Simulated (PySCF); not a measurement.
## Zr(C5H4Me)Cl3: computed shieldings and shifts

Zr(C5H4Me)Cl3, C6H7Cl3Zr, point group C1.

Cartesian coordinates in Å; atom numbers follow the order of the lines, from 1:
```xyz
17

Zr   -0.2695   -0.4926   -1.5038
C     0.3404    0.5308    0.6915
C     1.2130    1.7433    0.7244
C    -1.0789    0.5116    0.6206
C    -1.5132   -0.8363    0.6106
C    -0.3657   -1.6636    0.6833
C     0.7723   -0.8235    0.7320
H     2.1870    1.5468    0.2551
H     1.3955    2.0542    1.7658
H     0.7433    2.5882    0.2013
H    -1.7191    1.3906    0.5580
H    -2.5450   -1.1790    0.5362
H    -0.3612   -2.7530    0.6755
H     1.8103   -1.1516    0.7719
Cl    1.9586   -0.4811   -2.2827
Cl   -1.2929    1.3844   -2.5006
Cl   -1.3033   -2.3699   -2.4788
```

GIAO calculations in PySCF on the PBE0-D3(BJ)/def2-SVP structure: isolated species, scalar relativity only through the core potential, equivalent atoms averaged; basis pcSseg-1 (def2-TZVP on Zr).

(1) Give the isotropic shieldings (ppm) with PBE0, wB97X-D.

(2) And the chemical shifts, against references computed in the same way?

(3) Which part of the shielding of Cl15/Cl16/Cl17 depends on the functional?

Answers

(1) 
```csv
atoms,environment,PBE0,wB97X-D
Cl15/Cl16/Cl17,chlorine bonded to Zr,494,523
C2,"carbon bonded to 3 C, Zr",49.5,49.1
C4/C7,"carbon bonded to 2 C, Zr, H",61.6,60.6
C5/C6,"carbon bonded to 2 C, Zr, H",64.2,63.7
C3,"carbon bonded to C, 3 H",167.3,167.7
H11/H14,"hydrogen on a carbon bonded to 2 C, Zr",24.67,24.75
H12/H13,"hydrogen on a carbon bonded to 2 C, Zr",24.78,24.88
H8/H9/H10,hydrogen on a carbon bonded to C,28.92,29.06
HOMO–LUMO gap (eV),–,5.73,9.18
```

(2) 
| atoms | nucleus, reference | PBE0 | wB97X-D |
| --- | --- | --- | --- |
| Cl15/Cl16/Cl17 | $^{35}$Cl, HCl | 449 | 416 |
| C2 | $^{13}$C, TMS | 134.9 | 135.5 |
| C4/C7 | $^{13}$C, TMS | 122.8 | 123.9 |
| C5/C6 | $^{13}$C, TMS | 120.2 | 120.8 |
| C3 | $^{13}$C, TMS | 17.1 | 16.9 |
| H11/H14 | $^{1}$H, TMS | 6.60 | 6.63 |
| H12/H13 | $^{1}$H, TMS | 6.49 | 6.50 |
| H8/H9/H10 | $^{1}$H, TMS | 2.35 | 2.32 |

(3) Diamagnetic: PBE0 1149, wB97X-D 1150 ppm; paramagnetic: PBE0 -655, wB97X-D -627 ppm. The diamagnetic part, set mainly by inner electrons, hardly moves; the paramagnetic part goes with low-lying magnetically allowed excitations and carries the spread.

Zr is described by an effective core potential, so it has no shielding of its own here; spin–orbit effects on the atoms bonded to it, which can be large, are absent, and the values of these neighbours are rough. The averaged Cl atoms aren't alike in the static structure (σ from 469 to 508 ppm); the average presumes fast exchange among these sites.

Wall times with 17 atoms in the input: PBE0/pcSseg-1 Zr:def2-TZVP NMR shielding, 67 s; wB97X-D/pcSseg-1 Zr:def2-TZVP NMR shielding, 79 s. They ran on one thread of Arm Neoverse V2. Each time covers all that its run computed. The hosts were shared with other jobs, which can slow a run.
